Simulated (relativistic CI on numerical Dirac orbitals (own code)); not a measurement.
## One change at a time: Og LXXIV

Base calculation: Dirac-Coulomb-Breit CI, separate exchange-only KLI orbitals for each configuration, model QED (radiative potential, 1s self-energy scaled to tabulated hydrogen-like ionisation energies up to Z = 110 and extrapolated), unscaled Slater integrals.

CI space (outside the closed core [Ar] 3d10): 4s²4p⁶4d⁹, 4s²4p⁶4d⁸4f, 4s²4p⁵4d¹⁰, 4s²4p⁵4d⁹4f, 4s4p⁶4d¹⁰, 4s²4p⁶4d⁸5s, 4s²4p⁶4d⁷4f5s, 4s4p⁶4d⁹4f, 4s²4p⁶4d⁸5p, 4s²4p⁶4d⁸5d, 4s²4p⁵4d⁹5s, 4s²4p⁶4d⁷5s², 4s²4p⁶4d⁶4f5s², 4s²4p⁵4d⁷4f5s², 4s4p⁶4d⁷4f5s². Double excitations out of closed p, d and f shells are left out; levels of such configurations are missing from the list, as are those of other unlisted configurations, and high levels can miss mixing partners.

Variants: (1) configuration mixing switched off. Shifts of the energy above 4s²4p⁶4d⁹ ²D5/2, in eV, for the lowest level and the first level of each name with at least 55 % of one term (blank where a level changes its place among those of its configuration and J or its character, or is not in the variant):

```csv
Level,Base,Δ(1)
4s²4p⁶4d⁹ ²D5/2,0.000,0.000
4s²4p⁶4d⁹ ²D3/2,197.035,-0.595
4s²4p⁶4d⁸4f ⁴I°15/2,470.311,-2.163
4s²4p⁶4d⁸4f ⁴H°13/2,475.142,-2.115
4s²4p⁵4d¹⁰ ²P°3/2,570.939,+17.410
4s²4p⁶4d⁸4f ⁴F°3/2,597.197,-2.528
4s²4p⁶4d⁸4f ⁴I°11/2,605.476,-2.158
4s²4p⁶4d⁸4f ²K°13/2,609.752,-2.161
4s²4p⁶4d⁸4f ²I°11/2,626.693,-2.154
4s²4p⁶4d⁸4f ⁴F°9/2,663.480,-2.139
4s²4p⁶4d⁸4f ⁴I°13/2,667.093,-2.151
4s²4p⁶4d⁸4f ²K°15/2,671.737,-2.162
```

At this charge energies of transitions that change n are usually good to better than 1 %, and those within a shell (Δn = 0) to a few per cent.

Ionisation energy from the two ground configurations alone: base 5763.55 eV.

LS names give the leading component of a level, which can be under half, so a name can repeat, a term be missing and a line seem to break the LS rules.

Of two timed runs behind this, the shorter took 2.7 s of wall time and the longer 2.8 s, on one thread of Intel Xeon Platinum 8259CL (Skylake/Cascade Lake). The hosts were shared with other jobs, which can slow a run.
